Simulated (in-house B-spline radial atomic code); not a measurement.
Settings and results of a run for the actinium ion Ac⁵⁺. Level of theory: scalar-relativistic (X2C) LDA PW92, spin-polarised, spherical fractional occupations, Fermi nucleus of rms radius 5.66974 fm; calculated with a B-spline radial code for spherical atoms.

Command:
```bash
python run_scf.py task.json out
```
Settings (nuclear radius in fm, mass in u):
```
Z                89
configuration    [Xe] 4f14 5d10 6s2 6p4
hamiltonian      x2c
method           lda,pw
spin_polarised   True
nucleus          fermi
rms_radius       5.66974
atomic_mass      227.02775
speed_of_light   137.035999084
```

Output (hartree, bohr):
```
 radial grid: 70 intervals, B-splines of order 8, outer radius 33.6842 bohr

 iter        energy (Eh)    residual
    1      -25685.778449    1.26e+00
    2      -25690.657674    2.57e-01
    3      -25691.895882    6.39e-02
    4      -25691.974381    1.96e-02
    5      -25691.981403    7.56e-03
    6      -25691.982659    1.00e-03
    7      -25691.982673    2.54e-04
    8      -25691.982675    7.65e-06
    9      -25691.982675    4.57e-07

 total energy                    -25691.98267
 kinetic                           30936.8547
 electron-nucleus                 -65725.2795
 Hartree                            9536.8369
 exchange-correlation               -440.3948

 orbital      occ     eigenvalue          <r>       <r^2>       <1/r>       r_max
 1s up      1.000     -3913.9822    0.0134228 0.000258833     132.242    0.007565
 1s down    1.000     -3913.9788    0.0134228 0.000258833     132.242    0.007565
 2s up      1.000      -723.9027    0.0592645   0.0042329     31.4955     0.05063
 2s down    1.000      -723.9009    0.0592645   0.0042329     31.4954     0.05063
 2p up      3.000      -613.1237    0.0548399  0.00370139     23.6917     0.04221
 2p down    3.000      -613.1211    0.0548399  0.00370139     23.6916     0.04221
 3s up      1.000      -181.9253     0.154756   0.0275616     11.1654      0.1438
 3s down    1.000      -181.9232     0.154756   0.0275616     11.1654      0.1438
 3p up      3.000      -150.7191     0.157706   0.0289716      9.1296       0.145
 3p down    3.000      -150.7168     0.157706   0.0289716     9.12958       0.145
 3d up      5.000      -120.2209     0.144171   0.0243124     8.30995      0.1186
 3d down    5.000      -120.2187     0.144171   0.0243123     8.30996      0.1186
 4s up      1.000       -46.5415      0.33798    0.129111      4.6875      0.3212
 4s down    1.000       -46.5382     0.337975    0.129107     4.68752      0.3212
 4p up      3.000       -36.2555     0.361368    0.148496     3.95638      0.3403
 4p down    3.000       -36.2520     0.361357    0.148486     3.95647      0.3403
 4d up      5.000       -24.8626     0.377651    0.164342     3.51649      0.3452
 4d down    5.000       -24.8588     0.377629    0.164321     3.51666      0.3452
 5s up      1.000       -11.4148     0.714396     0.57084     2.02414      0.6748
 5s down    1.000       -11.4066     0.714281    0.570594     2.02431      0.6748
 5p up      3.000        -8.2723     0.801441    0.721355     1.70423      0.7463
 5p down    3.000        -8.2631     0.800893    0.720182     1.70511      0.7464
 4f up      7.000       -12.8602     0.378981    0.169014     3.15273      0.3018
 4f down    7.000       -12.8563     0.378938    0.168971       3.153      0.3018
 5d up      5.000        -4.7315     0.957763      1.0421     1.37978      0.8574
 5d down    5.000        -4.7161     0.954921     1.03532     1.38351      0.8569
 6s up      1.000        -3.2129      1.54945     2.66753    0.863435       1.445
 6s down    1.000        -3.1618      1.54522     2.65545    0.867719       1.439
 6p up      3.000        -2.4014      1.81659     3.66973    0.713964       1.684
 6p down    1.000        -2.3456      1.81954     3.68648    0.713805        1.68
```


One-electron X2C: radii and densities carry no picture-change correction, so inner-shell <1/r> comes out high (for 1s by about 2 % at Z = 33, 5 % at 54, 10 % at 75, 30 % at 118) and <r> low.

Time and hardware: a run of the calculation behind this took 0.5 s of wall time on one thread (processor not recorded).
